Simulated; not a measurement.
Ir14+, 63 electrons, occupied as [Kr] 4d10 4f14 5s2 5p1. Method: scalar-relativistic Kohn-Sham, PBE, spin-polarised, spherical densities, finite nucleus; open shells are filled with parallel spins first (spin-orbit coupling, left out, can overturn this in heavy ions); Fermi nuclear charge, rms radius 5.4032 fm; computed with a radial shooting solver on a logarithmic mesh with Libxc functionals.

Local quantities along the radius. ELF = 1/(1 + alpha^2) is the electron localisation function; alpha = (tau - tau_W)/tau_unif compares the Pauli kinetic energy density with that of the uniform gas (summed over spins). tau is taken from the large components.

r (bohr)     ELF    alpha
0.0006522  1.000  0.02152
0.0008561  1.000  0.02225
0.001115   0.999  0.02346
0.001463   0.999  0.02543
0.001905   0.999  0.02838
0.002501   0.999  0.03306
0.003256   0.998  0.04022
0.004274   0.997  0.05235
0.005566   0.995  0.07276
0.007306   0.988   0.1121
0.009589   0.964   0.1928
0.01249    0.884   0.3626
0.01639    0.651   0.7322
0.02134    0.387    1.257
0.02801    0.349    1.365
0.03648    0.545   0.9138
0.04788    0.729   0.6101
0.06234    0.693   0.6657
0.08183    0.427    1.158
0.1074     0.384    1.268
0.1399     0.649   0.7351
0.1836     0.684   0.6795
0.239      0.340    1.394
0.3138     0.408    1.204
0.4086     0.699   0.6565
0.5363     0.646   0.7408
0.6983     0.401    1.223
0.9166     0.287    1.577
1.203      0.260    1.688
1.567      0.095    3.089
2.056      0.005    14.43
2.677      0.000    181.9

On this mesh the ELF has minima near r = 0.024, 0.094, 0.27 bohr, which separate the shells, and maxima near 0.055 (0.74), 0.16 (0.72), 0.47 (0.71).

Time and hardware: the calculation behind this took 0.24 s (wall time) on one thread (processor not recorded).
